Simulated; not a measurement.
The numbers below are computed, except where a source is named.
Cm+, 95 electrons, occupied as [Rn] 5f7 7s2. Code: a radial shooting solver on a logarithmic mesh with Libxc functionals. Model: Dirac Kohn-Sham, LDA (Slater exchange, Perdew-Wang correlation), spin-unpolarised, spherical densities, finite nucleus; open shells are shared between the two j in proportion to 2j + 1; Fermi nuclear charge, rms radius 5.8153 fm.

Radial electron density D(r) = 4 pi r^2 rho(r):

```
   r/bohr * D(r) (the largest magnitude, 186, reaches the edge; | marks zero)
 0.001858 |                 *
 0.002538 |                       *
 0.003496 |                               *
 0.004775 |                                      *
 0.006576 |                                           *
 0.008984 |                                            *
  0.01237 |                                         *
   0.0169 |                                      *
  0.02328 |                                          *
   0.0318 |                                                   *
  0.04344 |                                                      *
  0.05983 |                                              *
  0.08174 |                                              *
   0.1126 |                                                      *
   0.1538 |                                         *
   0.2118 |                                  *
   0.2893 |                                       *
   0.3984 |                      *
   0.5443 |             *
   0.7496 |          *
    1.024 |      *
     1.41 |   *
    1.927 | *
    2.632 |*
    3.625 *
    4.952 *
    6.819 *
    9.316 *
```

D(r) has 4 maxima, at r = 0.00816, 0.0395, 0.111, 0.271 bohr, and minima at 0.0170, 0.0696, 0.195 bohr, inside which lie 2.10, 10.85, 30.23 electrons.

The run behind this took 0.15 s of wall time on one thread (processor not recorded).
